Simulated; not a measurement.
Results of a calculation; reference values are marked as such.
Species: the rhodium ion Rh4+. Configuration: [Kr] 4d5.

Code: a radial shooting solver on a logarithmic mesh with Libxc functionals. Model: Dirac Kohn-Sham, PW91, spin-unpolarised, spherical densities, finite nucleus; open shells fill j = l - 1/2 first; Fermi nuclear charge, rms radius 4.4945 fm.

Energy parts (hartree):
part                        energy
total                  -4781.83955
kinetic                 4985.42816
electron-nucleus      -11495.53799
Hartree                 1866.13364
exchange-correlation    -137.86336

Orbitals (lengths in bohr, moments of r in powers of bohr; <r^-3> diverges for s and p1/2):
[
 {"orbital": "1s1/2", "occ.": "2", "eigenvalue (hartree)": "-848.2774", "<r^4>": "5.366e-06", "<r^-3>": "-"},
 {"orbital": "2s1/2", "occ.": "2", "eigenvalue (hartree)": "-124.6755", "<r^4>": "0.0009676", "<r^-3>": "-"},
 {"orbital": "2p1/2", "occ.": "2", "eigenvalue (hartree)": "-115.5953", "<r^4>": "0.0006348", "<r^-3>": "-"},
 {"orbital": "2p3/2", "occ.": "4", "eigenvalue (hartree)": "-110.2786", "<r^4>": "0.0007230", "<r^-3>": "3022"},
 {"orbital": "3s1/2", "occ.": "2", "eigenvalue (hartree)": "-23.91285", "<r^4>": "0.04691", "<r^-3>": "-"},
 {"orbital": "3p1/2", "occ.": "2", "eigenvalue (hartree)": "-20.35850", "<r^4>": "0.04719", "<r^-3>": "-"},
 {"orbital": "3p3/2", "occ.": "4", "eigenvalue (hartree)": "-19.44312", "<r^4>": "0.05244", "<r^-3>": "528.3"},
 {"orbital": "3d3/2", "occ.": "4", "eigenvalue (hartree)": "-13.14810", "<r^4>": "0.04980", "<r^-3>": "79.74"},
 {"orbital": "3d5/2", "occ.": "6", "eigenvalue (hartree)": "-12.96747", "<r^4>": "0.05150", "<r^-3>": "75.46"},
 {"orbital": "4s1/2", "occ.": "2", "eigenvalue (hartree)": "-4.95928", "<r^4>": "1.655", "<r^-3>": "-"},
 {"orbital": "4p1/2", "occ.": "2", "eigenvalue (hartree)": "-3.85970", "<r^4>": "2.279", "<r^-3>": "-"},
 {"orbital": "4p3/2", "occ.": "4", "eigenvalue (hartree)": "-3.70819", "<r^4>": "2.525", "<r^-3>": "87.67"},
 {"orbital": "4d3/2", "occ.": "4", "eigenvalue (hartree)": "-2.01707", "<r^4>": "6.674", "<r^-3>": "8.926"},
 {"orbital": "4d5/2", "occ.": "1", "eigenvalue (hartree)": "-1.99729", "<r^4>": "6.892", "<r^-3>": "8.412"},
 {"orbital": "5s1/2", "occ.": "0", "eigenvalue (hartree)": "-1.49739", "<r^4>": "49.93", "<r^-3>": "-"},
 {"orbital": "5p1/2", "occ.": "0", "eigenvalue (hartree)": "-1.21839", "<r^4>": "78.33", "<r^-3>": "-"},
 {"orbital": "5p3/2", "occ.": "0", "eigenvalue (hartree)": "-1.19313", "<r^4>": "84.12", "<r^-3>": "14.75"},
 {"orbital": "4f5/2", "occ.": "0", "eigenvalue (hartree)": "-0.68049", "<r^4>": "148.5", "<r^-3>": "0.2030"},
 {"orbital": "4f7/2", "occ.": "0", "eigenvalue (hartree)": "-0.68022", "<r^4>": "148.9", "<r^-3>": "0.2017"}
]

The highest occupied level is 4d5/2 at -54.349 eV. The electron density at the nucleus is 1.21e+05 e/bohr^3. Summed over all electrons, <r^2> = 22.82 bohr^2, which gives a Langevin (diamagnetic) susceptibility term of -18.1 x 10^-6 cm^3/mol. For comparison, the ionisation energy in NIST's Atomic Spectra Database is 63 eV (theoretical). In exact Kohn-Sham theory the highest level is minus the ionisation energy, but local and semilocal functionals leave it too shallow, through self-interaction and a potential that decays too fast; potentials with the right tail come closer. The density falls to 0.001 e/bohr^3 at r = 2.98 bohr.

Beside tabulated values, note that spin-unpolarised runs miss the spin-polarisation part of the exchange energy of open shells.

The calculation behind this needed 0.13 s on one thread (processor not recorded).
